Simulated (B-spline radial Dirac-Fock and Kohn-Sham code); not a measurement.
## Atomic SCF run for Po³⁺

ΔSCF core binding energies without Breit or QED terms, calculated with a radial B-spline solver. Keys: rel is the Hamiltonian (dirac, or spin-free x2c and nr, where L3 and M5 stand for the whole 2p and 3d shells), method is hf or an exchange,correlation pair (spin-unpolarised, also for the hole states), nuc the nuclear model, radius_factor scales its radius, rmax is the box in bohr, h the logarithmic mesh step, order the B-spline order, points the quadrature points per cell, c_factor scales the speed of light, and damp, ndamp, maxit and tol steer the iteration. The run stops when the commutator error falls below 10·tol·max(1, Z/10), or the numerical noise floor, and the energy has settled to about 1e-8 Ha; the virial ratio is −V/T.

Input (task.json):

```json
{"items": [{"Z": 84, "q": 3, "cfg": [[1, 0, 2], [2, 0, 2], [2, 1, 6], [3, 0, 2], [3, 1, 6], [3, 2, 10], [4, 0, 2], [4, 1, 6], [4, 2, 10], [4, 3, 14], [5, 0, 2], [5, 1, 6], [5, 2, 10], [6, 0, 2], [6, 1, 1]], "A": 209, "rrms": 5.5628, "do": "settings", "holes": ["K", "L3", "M5"],
  "settings": [{"rel": "dirac", "method": "hf", "nuc": "fermi", "radius_factor": 1.0, "rmax": 25.0, "h": 0.3, "order": 9, "points": 10, "c_factor": 10.0, "maxit": 60, "damp": 0.5, "ndamp": 3, "tol": 1e-08}]}]}
```

Command: `python xray2_run.py task.json out`

Ground-state iterations:

```
iter   energy (Ha)        error
   1   -20682.52516266  3.59e+00
   2   -20685.21277224  3.50e-01
   3   -20686.55780763  5.35e-02
   4   -20686.59067710  1.69e-02
   5   -20686.59284597  3.78e-03
   6   -20686.59311208  2.20e-03
   7   -20686.59315407  2.94e-04
   8   -20686.59315511  4.09e-05
   9   -20686.59315516  5.28e-06
  10   -20686.59315516  4.07e-07
```

The ground state converged in 10 iterations, with total energy -20686.59316 Ha, virial ratio 1.99885 and highest orbital energy -33.63 eV. ΔSCF binding energies: K (1s) 83717.6 eV, L3 (2p3/2) 13788.6 eV, M5 (3d5/2) 2794.5 eV.
